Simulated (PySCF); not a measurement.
Calculated NMR data

PySCF 2.14.0 with density-fitted response routines calculation with shieldings: GIAO PBE0/pcSseg-1 and GFN2-xTB structure; one computed conformer, non-relativistic, one averaged value for each set of equivalent atoms, isolated molecule.

Chemical shifts δ = σref − σ; TMS for 1H, 13C, all at this level. Splittings of carbon signals by F and P are missing where no couplings were computed. Where no couplings were computed, multiplicities follow the n + 1 count of equivalent neighbours, and m marks all less simple cases (inequivalent or close neighbours, rings, F or P nearby). Shifts are as computed. Against solution values, carbons near 30 ppm lie about +3 ppm off and those near 130 ppm about +5 ppm; carbons on Cl a further +6 ppm. Of 1211 compounds with measured shifts, 218 miss one by over three times the rms of a fit or turn the order of signals round; such compounds aren't used in these exercises. Carbons bonded to Cl come out too deshielded.

**1.** SMILES C#C/C=C\C=C/C#N, C7H5N. 1H NMR (500 MHz, computed): δ 7.80 (m, 1H), 7.47 (m, 1H), 6.13 (m, 1H), 5.41 (d, 1H), 3.55 (d, 1H). 13C{1H} NMR (computed): δ 154.3 (CH), 147.3 (CH), 124.8 (CH), 121.2 (C), 106.4 (CH), 102.7 (CH), 84.3 (C).

**2.** SMILES FC/C=C/C(Cl)Cl, C4H5Cl2F. 1H NMR (500 MHz, computed): δ 6.41 (m, 1H), 6.14 (d, 1H), 5.62 (m, 1H), 5.34 (m, 2H). 13C{1H} NMR (computed): δ 137.5 (CH), 134.5 (CH), 85.8 (CH), 84.5 (CH2).

Timing: of two timed runs behind this (PBE0/pcSseg-1 NMR shielding; inputs of 12 to 13 atoms), the shorter needed 16 s of wall time and the longer 18 s, on one thread of Arm Neoverse V1. The hosts were shared with other jobs.
